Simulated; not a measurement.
Values are calculated unless marked as measured or tabulated.
All-electron atom: the francium ion Fr84+ in [He] 2s1.

Level of theory: scalar-relativistic Kohn-Sham, BLYP, spin-polarised, spherical densities, point nucleus; open shells are filled with parallel spins first (spin-orbit coupling, left out, can overturn this in heavy ions) (a radial shooting solver on a logarithmic mesh with Libxc functionals).

Energy parts (hartree):
total: -9533.3106
kinetic: 12240.1044
electron-nucleus: -21877.8217
Hartree: 180.8511
exchange-correlation: -76.4445

Orbitals (lengths in bohr, moments of r in powers of bohr; r(max) is where P^2 peaks):
\begin{tabular}{lrrrrr}
orbital & occ. & eigenvalue (hartree) & r(max) & <1/r> & <r^4> \\ \hline
1s up & 1 & -4161.021 & 0.008923 & 112.0 & 2.558e-07 \\
1s down & 1 & -4159.827 & 0.008924 & 112.0 & 2.555e-07 \\
2s up & 1 & -1051.893 & 0.05114 & 27.50 & 0.00003048 \\
2p up & 0 & -952.8876 & 0.04260 & 23.57 & 0.00002464 \\
3s up & 0 & -448.9366 & 0.1342 & 11.47 & 0.0007348 \\
\end{tabular}

The highest occupied level is 2s up at -28623 eV. Spin moment in Bohr magnetons: 1. For comparison, the ionisation energy in NIST's Atomic Spectra Database is 28683.4 eV (theoretical). In exact Kohn-Sham theory the highest level is minus the ionisation energy, but local and semilocal functionals leave it too shallow, through self-interaction and a potential that decays too fast; potentials with the right tail come closer. Summed over all electrons, <r^2> = 0.004827 bohr^2, which gives a Langevin (diamagnetic) susceptibility term of -0.00382 x 10^-6 cm^3/mol. The density falls to 0.001 e/bohr^3 at r = 0.23 bohr.

Cost: the run behind this needed 0.06 s (wall time) on one thread (processor not recorded).
